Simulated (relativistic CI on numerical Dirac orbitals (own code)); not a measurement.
# Mc¹⁰¹⁺: computed level list

Computed by Dirac-Coulomb-Breit CI, orbitals from a KLI potential per configuration, QED by a radiative potential, unscaled Slater integrals (own radial code, finite nucleus).

Configuration list (outside the closed core [Ne]): 3s2.3p2, 3s2.3p.3d, 3s.3p3, 3s2.3d2, 3p4, 3s.3p2.3d, 3p2.3d2, 3s.3p.3d2, 3p3.3d, 3s2.3d.4s, 3s2.3p.4s, 3s2.3d.4p, 3s2.3p.4p, 3s.3p.3d.4s, 3s2.3p.4d, 3s2.3p.4f, 3p3.4s, 3s.3p.3d.4p, 3s.3p2.4s, 3p3.4p, 3p2.3d.4s, 3s2.4s2, 3s.3p2.4p, 3s2.3p.5s, 3p2.3d.4p, 3s2.4s.4p, 3s.3p2.4d, 3s.3p2.4f, 3s2.3p.5p, 3s2.3p.5d, 3s2.4p2, 3s2.3p.5f, 3s2.3p.5g, 3s.3p.4s2, 3s.3p.4s.4p, 3s2.3p.6s. Levels of other configurations are missing.

The lowest level is 3s2.3p2 3P_0, with 67 % of that term; Hund's rules for 3s2.3p2 give 3P with J = 0, in agreement.

```
No.  Configuration  Term  J   E (Ry)    %  Next component (%)  Landé g        jj configuration (%)
  1        3s2.3p2    3P  0    0.000   67               33 1S                        3p1/2^2 (100)
  2        3s2.3p2    3P  1  256.368  100                        1.468           3p1/2 3p3/2 (100)
  3        3s2.3p2    1D  2  257.298   66               34 3P    1.126           3p1/2 3p3/2 (100)
  4         3s.3p3   3P°  2  280.876   48              23 5S°    1.450               3s 3p3/2 (97)
  5         3s.3p3   1P°  1  283.687   24              21 3D°    1.035               3s 3p3/2 (73)
  6      3s2.3p.3d   3F°  2  284.438   73              19 1D°    0.739            3p1/2 3d3/2 (98)
  7      3s2.3p.3d   3D°  1  291.736   37              24 1P°    0.892            3p1/2 3d3/2 (73)
  8      3s.3p2.3d    3D  1  309.747   49               32 5F    0.459      3s 3p1/2^2 3d3/2 (100)
  9      3s.3p2.3d    3D  2  310.826   30               17 3F    1.067      3s 3p1/2^2 3d3/2 (100)
 10      3s2.3p.3d   3P°  2  332.311   48              35 3D°    1.259           3p1/2 3d5/2 (100)
 11      3s2.3p.3d   3F°  3  332.709   46              32 1F°    1.074           3p1/2 3d5/2 (100)
 12      3s.3p2.3d    3D  3  356.959   40               16 5D    1.300      3s 3p1/2^2 3d5/2 (100)
 13      3s.3p2.3d    3D  2  359.066   27               24 3F    1.029      3s 3p1/2^2 3d5/2 (100)
 14        3s2.3p2    3P  2  515.217   66               33 1D    1.295                3p3/2^2 (99)
 15        3s2.3p2    1S  0  517.871   66               33 3P                         3p3/2^2 (99)
 16         3s.3p3   3D°  2  535.664   50              44 5S°    1.488       3s 3p1/2 3p3/2^2 (94)
 17         3s.3p3   3D°  3  538.232   96     2 3s2.3p.3d 3F°    1.282       3s 3p1/2 3p3/2^2 (96)
 18         3s.3p3   3P°  0  539.234   79    20 3s2.3p.3d 3P°                3s 3p1/2 3p3/2^2 (79)
 19         3s.3p3   1D°  2  540.902   49    18 3s2.3p.3d 3D°    1.096       3s 3p1/2 3p3/2^2 (63)
 20         3s.3p3   3P°  1  541.345   23              20 3S°    1.220       3s 3p1/2 3p3/2^2 (70)
 21         3s.3p3   3P°  1  543.298   35              26 3S°    1.292       3s 3p1/2 3p3/2^2 (99)
 22      3s2.3p.3d   3F°  3  546.242   50              38 1F°    1.043            3p3/2 3d3/2 (96)
 23      3s2.3p.3d   3P°  1  547.869   38              28 3D°    1.109            3p3/2 3d3/2 (70)
 24      3s2.3p.3d   3P°  0  547.894   79       21 3s.3p3 3P°                     3p3/2 3d3/2 (79)
 25      3s2.3p.3d   3D°  2  547.977   31       28 3s.3p3 1D°    1.029            3p3/2 3d3/2 (58)
 26      3s.3p2.3d    5F  2  562.315   36               22 3F    1.062   3s 3p1/2 3p3/2 3d3/2 (88)
 27      3s.3p2.3d    5D  0  562.969   77               17 3P            3s 3p1/2 3p3/2 3d3/2 (97)
 28      3s.3p2.3d    5D  1  563.216   47               24 5F    1.058  3s 3p1/2 3p3/2 3d3/2 (100)
 29      3s.3p2.3d    5F  3  563.958   38               36 3F    1.079  3s 3p1/2 3p3/2 3d3/2 (100)
 30      3s.3p2.3d    3G  4  566.226   34               27 3F    1.100   3s 3p1/2 3p3/2 3d3/2 (99)
```

Energies count from the lowest computed level; ° marks odd parity. Filled j subshells are mostly left out of the jj labels.

The mean weight of the leading LS term, summed over parents, in these 30 levels is 52 %, and that of the leading jj configuration (from the same eigenvectors) 91 %, so jj coupling describes them better and the LS labels are nominal.

At this charge energies of transitions that change n are usually good to better than 1 %, and those within a shell (Δn = 0) to a few per cent.

LS names give the leading component of a level, which can be under half, so a name can repeat, a term be missing and a line seem to break the LS rules.

Time and hardware: the calculation behind this took 3.7 s of wall time on one thread (processor not recorded).
